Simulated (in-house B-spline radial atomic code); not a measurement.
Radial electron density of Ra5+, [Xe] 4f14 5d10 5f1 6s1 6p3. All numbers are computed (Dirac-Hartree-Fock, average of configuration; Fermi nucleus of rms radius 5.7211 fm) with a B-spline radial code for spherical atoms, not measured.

Columns: r (bohr), 4πr²n(r) (electrons per bohr), bar.

```
0.000353     3.99 #
0.000439    5.545 #
0.000547     7.68 ##
0.000681    10.55 ###
0.000848     14.4 ####
 0.00106    19.59 #####
 0.00132    26.25 #######
 0.00164    34.65 #########
 0.00204    45.17 ############
 0.00254    57.93 ###############
 0.00317    72.85 ###################
 0.00394    88.85 #######################
 0.00491    105.1 ###########################
 0.00611    119.4 ###############################
 0.00761    129.5 ##################################
 0.00948    133.4 ###################################
  0.0118    130.4 ##################################
  0.0147    123.1 ################################
  0.0183    117.5 ###############################
  0.0228    120.7 ################################
  0.0284    135.9 ####################################
  0.0354    156.9 #########################################
  0.0441    168.4 ############################################
  0.0549    159.8 ##########################################
  0.0684    140.6 #####################################
  0.0851    136.1 ####################################
   0.106    153.1 ########################################
   0.132    160.5 ##########################################
   0.164    132.9 ###################################
   0.205    99.42 ##########################
   0.255    101.9 ###########################
   0.318    113.9 ##############################
   0.396    92.36 ########################
   0.493    55.05 ##############
   0.614     36.7 ##########
   0.765    32.15 ########
   0.952    24.19 ######
    1.19    13.83 ####
    1.48    7.513 ##
    1.84    4.327 #
    2.29    2.113 #
    2.85   0.6834 
    3.55   0.1248 
    4.43  0.01122 
    5.51 0.0004744 
    6.86 8.083e-06
```

On this grid the curve has 4 maxima, near 0.00948, 0.0441, 0.132, 0.318 bohr.

The 5f5/2 radial function P(r) = rR(r), positive near the nucleus, with its small component Q(r) (sign convention: Q ≈ (P' + κP/r)/2c):

```tsv
r (bohr)	P	Q
0.0228	0.00152	0.001423
0.0354	0.006429	0.003884
0.0549	0.02428	0.009175
0.0851	0.07741	0.01761
0.132	0.1931	0.02499
0.205	0.3367	0.02223
0.318	0.3248	0.006753
0.493	-0.02118	-0.008854
0.765	-0.5459	-0.01289
1.19	-0.8283	-0.008068
1.84	-0.6898	-0.002698
2.85	-0.3169	-0.000141
4.43	-0.05701	0.0001106
6.86	-0.002274	8.123e-06
```

Time and hardware: the run behind this took 1.4 s (wall time) on one thread (processor not recorded).
